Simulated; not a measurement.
Reaction R1 + R2 → P1, each structure at its B3LYP-D3(BJ)/def2-TZVP stationary point, reached from a drawn start (curvature not checked).
R1, H2O3Ti (SMILES [O]=[Ti]([OH])[OH]) (charge 0, multiplicity 1, Z-matrix in Å and degrees):
```
Ti
O 1 1.6178
O 1 1.8322 2 117.86
H 3 0.9607 1 132.90 2 0.00
O 1 1.8433 2 115.77 3 -180.00
H 5 0.9599 1 136.06 2 -180.00
```
P1: H4O4Ti (SMILES [OH][Ti]([OH])([OH])[OH]), charge 0, multiplicity 1.
R2, H2O (SMILES O) (charge 0, multiplicity 1):
```xyz
3

O      0.0000     0.0000     0.3896
H      0.0000     0.7650    -0.1949
H      0.0000    -0.7650    -0.1949
```

P less R. No zero-point or thermal terms; no spin–orbit coupling. One arrangement of each flexible species, with no search for the lowest.

Correlated levels freeze the cores.

Run with Gaussian orbitals. Each number belongs to the level named beside it.

Q: One of these levels gives -1.542 eV for the reaction energy. Name it.
A) B97M-V/def2-TZVPP
B) MP2/def2-SVP
C) HF/def2-TZVPP
D) PBE/def2-TZVPP

A: B, MP2/def2-SVP. The others give -2.603 (HF/def2-TZVPP), -2.126 (PBE/def2-TZVPP), -2.372 (B97M-V/def2-TZVPP)
